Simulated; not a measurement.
Results of a calculation; reference values are marked as such.
Minus the highest occupied eigenvalue as an estimate of the ionisation energy, No80+ to No99+. The LB94 potential has the -1/r tail that LDA and GGA lack but no energy functional. Code: a radial shooting solver on a logarithmic mesh with Libxc functionals. Model: Dirac Kohn-Sham, LB94 model potential, spin-unpolarised, spherical densities, finite nucleus; open shells fill j = l - 1/2 first; Fermi nuclear charge, rms radius 5.9 fm (estimated from 0.836 A^(1/3) + 0.57 fm).

| species | configuration | HOMO | -e(HOMO) (eV) | <r> (bohr) | IE, NIST (eV) | kind |
|---|---|---|---|---|---|---|
| No80+ | [Ar] 3d4 | 3d3/2 | 11181.3 | 0.111 | 11200 | theory |
| No81+ | [Ar] 3d3 | 3d3/2 | 11394.1 | 0.110 | 11410 | theory |
| No82+ | [Ar] 3d2 | 3d3/2 | 11608.3 | 0.109 | 11630 | theory |
| No83+ | [Ar] 3d1 | 3d3/2 | 11824.0 | 0.109 | 11840 | theory |
| No84+ | [Ar] | 3p3/2 | 12431.1 | 0.128 | 12420 | theory |
| No85+ | [Ne] 3s2 3p5 | 3p3/2 | 12616.7 | 0.127 | 12600 | theory |
| No86+ | [Ne] 3s2 3p4 | 3p3/2 | 12803.3 | 0.127 | 12800 | theory |
| No87+ | [Ne] 3s2 3p3 | 3p3/2 | 12990.9 | 0.127 | 12980 | theory |
| No88+ | [Ne] 3s2 3p2 | 3p1/2 | 15014.9 | 0.109 | 15000 | theory |
| No89+ | [Ne] 3s2 3p1 | 3p1/2 | 15233.7 | 0.108 | 15200 | theory |
| No90+ | [Ne] 3s2 | 3s1/2 | 15704.3 | 0.117 | 15600 | theory |
| No91+ | [Ne] 3s1 | 3s1/2 | 15907.7 | 0.116 | 15800 | theory |
| No92+ | [Ne] | 2p3/2 | 31698 | 0.0488 | 31700 | theory |
| No93+ | [He] 2s2 2p5 | 2p3/2 | 32186 | 0.0485 | 32200 | theory |
| No94+ | [He] 2s2 2p4 | 2p3/2 | 32678 | 0.0483 | 32700 | theory |
| No95+ | [He] 2s2 2p3 | 2p3/2 | 33171 | 0.0481 | 33200 | theory |
| No96+ | [He] 2s2 2p2 | 2p1/2 | 40638 | 0.0368 | 40500 | theory |
| No97+ | [He] 2s2 2p1 | 2p1/2 | 41286 | 0.0366 | 41200 | theory |
| No98+ | [He] 2s2 | 2s1/2 | 42211 | 0.0462 | 42100 | theory |
| No99+ | [He] 2s1 | 2s1/2 | 42715 | 0.0460 | 42632 | theory |

Reference values: NIST Atomic Spectra Database (exp. = measured, semi-emp. = semi-empirical, theory = theoretical value adopted there). Spin polarisation and multiplet splitting are left out.

Beside tabulated values, note that spin-unpolarised runs miss the spin-polarisation part of the exchange energy of open shells.

Run times: 20 timed runs behind this needed 0.04 to 0.1 s of wall time each (median 0.07 s), on one thread (processor not recorded).
